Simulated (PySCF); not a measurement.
Cost against size for one kind of job: GIAO PBE0/pcSseg-1 NMR shielding, non-relativistic, gas phase (PySCF 2.14.0, density-fitted response routines); work: shieldings, charges and field gradients. Hardware: an Arm Neoverse N1 with one thread, on a shared host. The host was shared with other jobs, so the times are rough. Peak memory is the resident size of the whole Python process, interpreter and libraries included.

```tsv
species (SMILES)	atoms	electrons	basis functions	SCF cycles	wall time	peak memory
F/C=C(/[SiH3])Br	9	74	136	12	24 s	0.77 GiB
C/C([SiH3])=C(/F)C#N	13	60	156	14	33 s	0.72 GiB
C#C/C=C/[Si@H](N)F	13	60	156	14	?	?
N#C/C=C\[C@H](F)[SiH3]	13	60	156	14	35 s	0.72 GiB
N#C/C=C/[C@H](F)[SiH3]	13	60	156	14	34 s	0.67 GiB
N#C[SiH2]/C=C/CF	13	60	156	14	29 s	0.71 GiB
C#C/C(F)=C/[SiH2]N	13	60	156	15	34 s	0.72 GiB
C[Si@]([SiH3])(Cl)[GeH3]	14	92	175	11	46 s	0.76 GiB
[SiH3]CC#C[SiH2]Br	13	88	175	12	46 s	0.84 GiB
C#C[Si@](C)([SiH3])Br	13	88	175	12	46 s	0.84 GiB
C#C[Si@@H](Br)C[SiH3]	13	88	175	12	41 s	0.84 GiB
C[Si@H](Br)C#C[SiH3]	13	88	175	12	40 s	0.75 GiB
[SiH3][SiH2][Si@H]([SiH3])[SeH]	15	100	187	11	56 s	0.99 GiB
O=C(O)CC#C[SiH2]C#[C][GeH3]	18	106	241	14	?	?
```

Task: Estimate the withheld figures.

Result: `C#C/C=C/[Si@H](N)F`: 32 s, 0.71 GiB; `O=C(O)CC#C[SiH2]C#[C][GeH3]`: 1.9 min, 1.2 GiB.

Task: Which species took longest, and how many times the shortest run?

Result: `O=C(O)CC#C[SiH2]C#[C][GeH3]`, at 1.9 min: about 4.8 times the shortest (24 s).
